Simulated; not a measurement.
The numbers below are computed, except where a source is named.
Species: the osmium ion Os+. Configuration: [Xe] 4f14 5d6 6s1. Code: a radial shooting solver on a logarithmic mesh with Libxc functionals. Model: scalar-relativistic Kohn-Sham, PBE, spin-polarised, spherical densities, finite nucleus; open shells are filled with parallel spins first (spin-orbit coupling, left out, can overturn this in heavy ions); Fermi nuclear charge, rms radius 5.4126 fm.

Normalised radial functions P(r) = r R(r), r in bohr:

r,5p up,5d down
0.001236,0.0028,0.0000
0.001965,0.0060,0.0000
0.003125,0.0129,0.0001
0.00501,0.0277,0.0005
0.007968,0.0568,0.0016
0.01267,0.1097,0.0052
0.02016,0.1892,0.0166
0.03231,0.2640,0.0486
0.05139,0.2233,0.1184
0.08174,-0.0540,0.2182
0.131,-0.3737,0.2336
0.2084,-0.0909,-0.0196
0.3315,0.5403,-0.3576
0.5271,0.0915,-0.1682
0.8451,-0.9476,0.4965
1.344,-0.8993,0.8169
2.138,-0.2884,0.5953
3.427,-0.0277,0.2431
5.451,-0.0005,0.0490
8.669,0.0000,0.0032

5p up: eigenvalue -59.720 eV, 3 radial nodes at r = 0.0764, 0.221, 0.548 bohr, <r> = 1.17 bohr, 90 % of the charge inside 1.71 bohr. 5d down: eigenvalue -12.218 eV, 2 radial nodes at r = 0.203, 0.601 bohr, <r> = 1.77 bohr, 90 % of the charge inside 2.79 bohr.

The calculation behind this took 0.26 s of wall time on one thread (processor not recorded).
